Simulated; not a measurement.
C2H4B, SMILES `[BH-]C=C` (charge -1, multiplicity 3).

Cartesian coordinates (Å):
SMILES: [BH-]C=C
```xyz
7

B      1.4648    -0.1261    -0.6645
C      0.3321     0.4692     0.1078
C     -0.9268    -0.0566     0.3496
H      1.5339    -1.1880    -1.2438
H      0.4900     1.4575     0.5563
H     -1.2160    -1.0313    -0.0381
H     -1.6780     0.4753     0.9328
```
Charge -1, spin multiplicity 3.

Question: Give the CASSCF energy and the corrected energy for frozen-core SC-NEVPT2@CASSCF(2e,2o)/aug-cc-pVTZ // PBE0-D3(BJ)/def2-TZVPD.

Answer: 
```json
{
 "CASSCF energy": "-102.6682 Ha",
 "corrected_energy": "-103.1035 Ha"
}
```
